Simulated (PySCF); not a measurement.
This PySCF input asks for the NMR shieldings of `C#C[CH2][Ge@@H]([CH]=O)[NH]C(C)=O`, C6H9GeNO2; the geometry comes from GFN2-xTB.

```python
import basis_set_exchange as bse
import numpy as np
from pyscf import gto, dft
from pyscf.prop import nmr

atoms = """
C     2.531937   -2.157156   -1.127087
C     2.306085   -0.983369   -1.046549
C     2.006483    0.417726   -0.926060
Ge    0.923429    0.761937    0.741322
C    -0.145427    2.485640    0.864416
O    -0.894772    2.674424    1.772443
N    -0.494287   -0.474907    0.705335
C    -1.447212   -0.065527   -0.137745
C    -2.672850   -0.917886   -0.317369
O    -1.270839    0.988181   -0.742055
H     2.752741   -3.178160   -1.223664
H     2.932767    0.993054   -0.894647
H     1.415851    0.749540   -1.781535
H     1.622215    0.258156    2.005283
H    -0.060185    3.182926    0.016996
H    -0.612120   -1.334977    1.216687
H    -2.445540   -1.717526   -1.020621
H    -2.979487   -1.358203    0.627954
H    -3.478595   -0.314623   -0.725401
"""
names = dict.fromkeys(["C", "Ge", "O", "N", "H"], "pcSseg-1")
basis = {el: gto.basis.parse(bse.get_basis(n, elements=[el], fmt="nwchem")) for el, n in names.items()}
mol = gto.M(atom=atoms, basis=basis, charge=0, verbose=0)
mf = dft.RKS(mol, xc="PBE0")
mf.grids.level = 2
mf.grids.alignment = dft.numint.BLKSIZE   # the property module wants whole blocks of grid points
mf.conv_tol = 1e-9
mf.kernel()

calc = nmr.RKS(mf)   # GIAO
C = mf.mo_coeff
Co = C[:, mf.mo_occ > 0]
resp = mf.gen_response(singlet=True, hermi=2)
def vind(x):   # induced exchange potential for any number of trial vectors
    d = np.einsum("pi,xij,qj->xpq", C, 2 * x.reshape(-1, C.shape[1], Co.shape[1]), Co, optimize=True)
    return np.einsum("xpq,pi,qj->xij", resp(d - d.transpose(0, 2, 1)), C, Co, optimize=True).ravel()
mo1, _ = nmr.rhf.solve_mo1(calc, with_cphf=vind)
sigma = calc.kernel(mo1)
for i, s in enumerate(sigma):   # ppm
    print("%2d %-2s %9.2f" % (i, mol.atom_pure_symbol(i), np.trace(s) / 3))
```

Question: Give the expected output.

Answer: 
```
 0 C     112.06
 1 C     102.05
 2 C     180.85
 3 Ge   1463.90
 4 C     -27.95
 5 O    -397.14
 6 N     125.37
 7 C       6.00
 8 C     164.22
 9 O     -83.27
10 H      30.37
11 H      29.83
12 H      28.89
13 H      26.89
14 H      20.34
15 H      26.41
16 H      29.38
17 H      29.83
18 H      29.68
```

These numbers come from an equivalent density-fitted implementation of the same equations, which agrees with the script to about 0.01 ppm for H and up to a few tenths of a ppm for heavy atoms, so last digits may differ.

Relativistic effects, spin–orbit coupling among them, are left out; they matter for Ge and for the light atoms bonded to it.

Size and cost of the density-fitted run: 239 basis functions, 66 s wall time on 1 thread of an Arm Neoverse V1, shared host; peak memory 1 GiB.
